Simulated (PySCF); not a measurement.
An unknown is described by computed data only.

Formula: C9H24AsGa.

| Property | Result |
| --- | --- |
| Rotational structure | rotational constants A, B, C: 0.672, 0.496, 0.495 GHz [PBE0-D3(BJ)/def2-SVP] |
| NMR, other nuclei | isotropic shieldings of nuclei other than C and H, by class: 1319 (1 Ga), 1341 (1 As) ppm [GIAO B3LYP/pcSseg-1 (pcSseg-2 on Ga)] |
| Dipole | 4.12 D [PBE0/def2-SVPD] |
| UV, first state | lowest singlet excitation: 5.63 eV (220 nm, f = 0.009 summed over 2 states within 0.01 eV) [TDDFT PBE0/def2-SVPD] |
| Polarisability | 173.2 au [PBE0/def2-SVPD] |
| Triplet | lowest triplet excitation (Tamm–Dancoff): 5.53 eV [TDA PBE0/def2-SVPD] |
| 13C NMR | chemical shifts (computed TMS as zero) by class: 15.9 (3 C), 13.3 (3 C), 3.3 (3 C) ppm [GIAO B3LYP/pcSseg-1 (pcSseg-2 on Ga)] |
| 1H NMR | chemical shifts (computed TMS as zero) by class: 1.10 (9 H), 1.08 (9 H), 0.25 (6 H) ppm [GIAO B3LYP/pcSseg-1 (pcSseg-2 on Ga)] |

The electronic properties come from PySCF, for the isolated species, density fitting. Levels stand in brackets. NMR shifts are as computed; neighbouring signals can stand in another order in a measured spectrum. Isolated species at its PBE0-D3(BJ)/def2-SVP geometry (one conformer only). The calculation is non-relativistic and has no spin–orbit coupling, an omission that weighs most on arsenic and gallium. NMR classes are plain means over equivalent atoms (diastereotopic ones count apart unless rotation or inversion swaps them), as if these changed places fast.

Q: Give a SMILES that accounts for the data.

A: 9 carbons fall into 3 classes; from least to most shielded: carbon bonded to C and 3 H (15.9 ppm, 3 C), carbon bonded to As and 3 H (13.3 ppm, 3 C), carbon bonded to C, Ga and 2 H (3.3 ppm, 3 C). Hydrogen classes from least to most shielded: 9 H on 3 like atoms (carbon bonded to As and 3 H) (1.10 ppm, a mean of values up to 0.5 ppm apart in this geometry), 9 H on 3 like atoms (carbon bonded to C and 3 H) (1.08 ppm, a mean of values up to 1.0 ppm apart in this geometry), 6 H on 3 like atoms (carbon bonded to C, Ga and 2 H) (0.25 ppm). The other shieldings belong to: 1319 ppm, gallium bonded to As and 3 C; 1341 ppm, arsenic bonded to 3 C and Ga. The optimised geometry has point group C3 and is a prolate symmetric top (the spread among constants that symmetry makes equal is optimisation noise). Structure: Ga(AsMe3)Et3, `C[CH2][Ga]([CH2]C)([CH2]C)<-[As](C)(C)C`. The assignments are read from this structure; whether some other isomer fits the data as well wasn't checked. NMR values of atoms bound to As and Ga lack the spin–orbit term that these neighbours bring.

Wall-clock times with 35 atoms in the input: B3LYP/pcSseg-1 Ga:pcSseg-2 NMR shielding, 4.9 min; TDDFT PBE0/def2-SVPD, 11 min; PBE0-D3(BJ)/def2-SVP geometry optimisation, 30 min. They ran on 2 threads of Intel Xeon at 2.5 GHz. Each time covers all that its run computed. The hosts were shared, so the times are rough.
